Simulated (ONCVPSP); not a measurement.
## Yb: ONCV pseudisation with LDA (Perdew-Zunger), scalar-relativistic reference atom.

- Element: Yb (Z = 70)
- Generator: ONCVPSP 4.0.1
- Type: optimised norm-conserving Vanderbilt (ONCV)
- Functional: LDA (Perdew-Zunger)
- Relativity: scalar-relativistic
- Frozen core: [Kr] 4d10 4f13
- Valence charge: 11
- Reference configuration: 5s2 5p6 5d1 6s1.5 6p0.5
- Partial waves: 5s+6s: rc 1.95 bohr, ncon 3, nbas 6, qcut 6.2 1/bohr, 2 projectors; 5p+6p: rc 2.85 bohr, ncon 4, nbas 7, qcut 4.8 1/bohr, 2 projectors; 5d: rc 3.15 bohr, ncon 4, nbas 9, qcut 4.2 1/bohr, 2 projectors, debl 1.2 Ha
- Local potential: polynomial inside 1.35 bohr (lpopt 5, dvloc0 2 Ha)
- Core correction: none

Estimate the cutoffs (Ha) at which the residual kinetic energy of the hardest occupied pseudo-wave falls to 1 and 0.1 mHa per electron.

13 Ha and 16 Ha.

Does the potential have ghost states?

Ghosts flagged at negative energy: p at -645.4 eV; no localised positive-energy state flagged. A true bound ghost makes a file unfit for plane-wave use.

Its largest configuration-test error is +5.5 meV (5s2 5p6 5d1 6s0 6p0). 1 of 4 tests not solved or not reliable. Not counted: 5s2 5p6 5d0 6s2 6p1 (all-electron energy unsafe for a near-neutral lanthanide with less than one 5d electron, printed error +24 meV).

The ONCVPSP run behind this took 5.5 s (wall time) on one thread (processor not recorded).
